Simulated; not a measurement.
Reactions of CH₆AlBSe, SMILES `[AlH2][BH]C[SeH]`.

Computed with an electronic-structure code on PBE0-D4/def2-TZVP structures; ΔE is electronic, products minus reactants. CCSD(T)/CBS is the MP2 limit (def2-TZVPP, def2-QZVPP) plus CCSD(T) − MP2 in def2-TZVPP, frozen cores. This one scheme is used for every species. Functionals use def2-TZVPP. B3LYP here is the variant with VWN-RPA as its local correlation; programs differ in this. Elements past krypton have def2 core potentials. For Br, Ga, Se, Sn outer-core shells are correlated without core-valence functions, which leaves a few kJ/mol of doubt a bond. Scalar relativity is left out up to krypton. One conformer a species, not always the lowest. Close contacts that the SMILES don't draw, and that count in the energies: Se···Al 2.75 Å in `[AlH2][BH]C[SeH]`; Al···F 2.14 Å in `FC[BH][AlH2]`; Se···Al 2.72 Å in `[OH][AlH][CH2][SeH]`.

```csv
reaction,PBE0-D4 (kJ/mol),CCSD/CBS(def2) (kJ/mol),B3LYP-D4 (kJ/mol),CCSD(T)/CBS(def2) (kJ/mol)
`[AlH2][BH]C[SeH]` → `C[Se][BH][AlH2]`,-83,-86,-89,-87
`[AlH2][BH]C[SeH]` + `N=C[SiH3]` → `N=C[SiH2][SeH]` + `C[BH][AlH2]`,-88,-91,-92,-87
`[AlH2][BH]C[SeH]` + H–F → `FC[BH][AlH2]` + H₂Se,57,55,39,59
`[AlH2][BH]C[SeH]` + H₂ → `[BH2][AlH2]` + `C[SeH]`,17,3,5,12
`[AlH2][BH]C[SeH]` + `[SiH3]Br` → `[SeH][SiH2]Br` + `C[BH][AlH2]`,-86,-88,-90,-85
`[AlH2][BH]C[SeH]` + `[F][GaH][SH]` → `[F][Ga]([SH])[SeH]` + `C[BH][AlH2]`,-119,-125,-127,-121
`[AlH2][BH]C[SeH]` + NH₃ → `NC[SeH]` + `[BH2][AlH2]`,116,108,103,113
`[AlH2][BH]C[SeH]` + `[OH][AlH][OH]` → `O[BH][AlH2]` + `[OH][AlH][CH2][SeH]`,18,23,16,23
`[AlH2][BH]C[SeH]` + `[F][SnH2][SH]` → `[SH][SnH2][SeH]` + `FC[BH][AlH2]`,29,30,23,32
`[AlH2][BH]C[SeH]` + `F[SiH2]F` → `F[SiH](F)[SeH]` + `C[BH][AlH2]`,-85,-86,-88,-82
```

Largest T1 diagnostic: 0.014, for `O[BH][AlH2]`.

Wall times of runs on species here (2 to 10 atoms): PBE0-D4/def2-TZVPP single point (24 runs), 0.05 to 4.1 s each on 2 to 4 threads; PBE0-D4/def2-TZVP vibrational analysis (21 runs), 0.15 s to 2.1 min each on 2 to 4 threads, plus one NVIDIA H100 GPU for one of the runs. They ran on various AMD EPYC, Arm Neoverse and Intel Xeon processors (where recorded). Some hosts and some GPUs were shared, so the times are rough. The program was a development build.
